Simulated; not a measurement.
Question: The mean radii <r> (bohr) of the occupied orbitals of an atom or ion are listed with their occupations. All-electron calculation, Dirac Kohn-Sham, exchange-only PBE, spin-unpolarised, spherical densities, finite nucleus; Fermi nuclear charge, rms radius of each element as measured or else 0.836 A^(1/3) + 0.57 fm. Program: a radial shooting solver on a logarithmic mesh with Libxc functionals.

orbital  occ.      <r>
1s1/2       2  0.01125
2s1/2       2  0.04625
2p1/2       2  0.03662
2p3/2       4  0.04863
3s1/2       2   0.1214
3p1/2       2   0.1130
3p3/2       4   0.1344
3d3/2       4   0.1151
3d5/2       6   0.1211
4s1/2       2   0.2613
4p1/2       2   0.2575
4p3/2       4   0.2977
4d3/2       4   0.2903
4d5/2       6   0.3016
4f5/2       6   0.2826
4f7/2       8   0.2879
5s1/2       2   0.5258
5p1/2       2   0.5387
5p3/2       4   0.6216
5d3/2       4   0.6715
5d5/2       6   0.6987
6s1/2       2    1.126
6p1/2       2    1.226
6p3/2       4    1.454
5f5/2       6   0.8978
5f7/2       7   0.9215

Name the element and its charge. Open shells, if any, fill j = l - 1/2 first.

Answer: Z = 104, rutherfordium, charge +5: Rf5+ in [Rn] 5f13. The 1s radius gives Z: for a bare nucleus <r> = (2 gamma + 1)/(2Z) with gamma = sqrt(1 - (Z/c)^2), 0.01107 bohr for Z = 104, and screening makes it slightly larger (0.01125 here). The occupations add up to 99, and the charge is Z minus that.

Timing: the calculation behind this took 0.18 s on one thread (processor not recorded).
